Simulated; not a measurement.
Ionisation ladder of plutonium, from Pu XXIII to Pu XLIV. Each ion is in the ground configuration listed by NIST, and IE = E(next ion) - E(this ion). Method: Dirac Kohn-Sham, PBE, spin-unpolarised, spherical densities, finite nucleus; open shells fill j = l - 1/2 first; Fermi nuclear charge, rms radius 5.8948 fm; computed with a radial shooting solver on a logarithmic mesh with Libxc functionals.

species              configuration  E (hartree)  IE, Delta-SCF (eV)  -e(HOMO) (eV)   HOMO  <r> HOMO (bohr)  IE, NIST (eV)    kind  error (eV)
Pu XXIII             [Xe] 4f14 5d4  -29496.8423              576.00         560.69  5d3/2            0.738            575  theory        +1.0
Pu XXIV              [Xe] 4f14 5d3  -29475.6748              606.87         591.37  5d3/2            0.731            605  theory        +1.9
Pu XXV               [Xe] 4f14 5d2  -29453.3728              638.11         622.43  5d3/2            0.724            637  theory        +1.1
Pu XXVI              [Xe] 4f14 5d1  -29429.9228              669.69         653.84  5d3/2            0.717            668  theory        +1.7
Pu XXVII                 [Xe] 4f14  -29405.3120              809.88         793.11  5p3/2            0.677            820  theory       -10.1
Pu XXVIII   [Kr] 4d10 4f14 5s2 5p5  -29375.5495              843.58         826.69  5p3/2            0.673            850  theory        -6.4
Pu XXIX     [Kr] 4d10 4f14 5s2 5p4  -29344.5487              877.51         860.51  5p3/2            0.668            890  theory       -12.5
Pu XXX      [Kr] 4d10 4f14 5s2 5p3  -29312.3006              911.69         894.56  5p3/2            0.663            930  theory       -18.3
Pu XXXI     [Kr] 4d10 4f14 5s2 5p2  -29278.7967              1030.6         1011.8  5p1/2            0.606           1030  theory        +0.6
Pu XXXII    [Kr] 4d10 4f14 5s2 5p1  -29240.9245              1068.3         1049.4  5p1/2            0.602           1070  theory        -1.7
Pu XXXIII       [Kr] 4d10 4f14 5s2  -29201.6660              1177.6         1158.2  5s1/2            0.587           1180  theory        -2.4
Pu XXXIV        [Kr] 4d10 4f14 5s1  -29158.3911              1216.6         1197.0  5s1/2            0.584           1220  theory        -3.4
Pu XXXV             [Kr] 4d10 4f14  -29113.6831              1434.2         1401.4  4f7/2            0.327           1340  theory       +94.2
Pu XXXVI            [Kr] 4d10 4f13  -29060.9762              1500.7         1467.3  4f7/2            0.324           1420  theory       +80.7
Pu XXXVII           [Kr] 4d10 4f12  -29005.8267              1568.2         1534.3  4f7/2            0.320           1500  theory       +68.2
Pu XXXVIII          [Kr] 4d10 4f11  -28948.1950              1636.9         1602.4  4f7/2            0.317           1580  theory       +56.9
Pu XXXIX            [Kr] 4d10 4f10  -28888.0417              1706.5         1671.5  4f7/2            0.314           1660  theory       +46.5
Pu XL                [Kr] 4d10 4f9  -28825.3276              1777.3         1741.7  4f7/2            0.311           1740  theory       +37.3
Pu XLI               [Kr] 4d10 4f8  -28760.0141              1849.0         1813.0  4f7/2            0.308           1820  theory       +29.0
Pu XLII              [Kr] 4d10 4f7  -28692.0630              1921.9         1885.3  4f7/2            0.305           1890  theory       +31.9
Pu XLIII             [Kr] 4d10 4f6  -28621.4361              2012.7         1975.3  4f5/2            0.298           1990  theory       +22.7
Pu XLIV              [Kr] 4d10 4f5  -28547.4692              2088.4         2050.4  4f5/2            0.296           2070  theory       +18.4

Reference values: NIST Atomic Spectra Database (exp. = measured, semi-emp. = semi-empirical, theory = theoretical value adopted there). The ionisation energy per charge of the ion left behind rises most, in proportion, at Pu XXVII ([Xe] 4f14), from 25.757 to 29.995 eV. Spin polarisation and multiplet splitting are left out, so open shells lie too high by an amount that depends on their filling.

Beside tabulated values, note that spin-unpolarised runs miss the spin-polarisation part of the exchange energy of open shells.

Timing: 23 timed runs behind this took 0.12 to 0.17 s of wall time each (median 0.14 s), on one thread (processor not recorded).
